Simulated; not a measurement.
Reactions of C₄H₄N₂, SMILES `N#CCCC#N`.

Calculated with an electronic-structure code (gas phase, PBE0-D4/def2-TZVP geometries, no zero-point term in ΔE). CCSD(T)/CBS adds triple-zeta CCSD(T) − MP2 to the extrapolated MP2 energy (def2 sets, frozen cores). This one scheme is used for every species. Functionals use def2-TZVPP. For Se outer-core shells are correlated without core-valence functions, which leaves a few kJ/mol of doubt a bond. Scalar relativity is left out up to krypton. Each species was taken in one conformer, which may not be the lowest.

```json
{"reaction": "`N#CCCC#N` + H₂ → `CC#N` + `CC#N`", "MP2/CBS(def2) (kJ/mol)": "-72", "LDA (SPW92) (kJ/mol)": "-77"}
{"reaction": "`N#CCCC#N` + H₂Se → `N#CC[SeH]` + `CC#N`", "MP2/CBS(def2) (kJ/mol)": "5", "LDA (SPW92) (kJ/mol)": "11"}
{"reaction": "`N#CCCC#N` + CH₃OH → `COCC#N` + `CC#N`", "MP2/CBS(def2) (kJ/mol)": "38", "LDA (SPW92) (kJ/mol)": "22"}
{"reaction": "`N#CCCC#N` + `c1ccsc1` → `N#Cc1cccs1` + `CCC#N`", "MP2/CBS(def2) (kJ/mol)": "-18", "LDA (SPW92) (kJ/mol)": "-23"}
```

Give the CCSD(T)/CBS values in the same order. (Estimate.)

Computed: -76, 8, 33, -13 kJ/mol.

Largest T1 diagnostic: 0.014, for `N#Cc1cccs1`.

Wall times of runs on species here (2 to 10 atoms): PBE0-D4/def2-TZVPP single point (10 runs), 0.05 to 5.5 s each; PBE0-D4/def2-TZVP vibrational analysis (10 runs), 0.15 s to 5.5 min each. They ran on 2 to 4 threads of various AMD EPYC, Arm Neoverse and Intel Xeon processors (where recorded). Some hosts were shared, and the program was a development build.
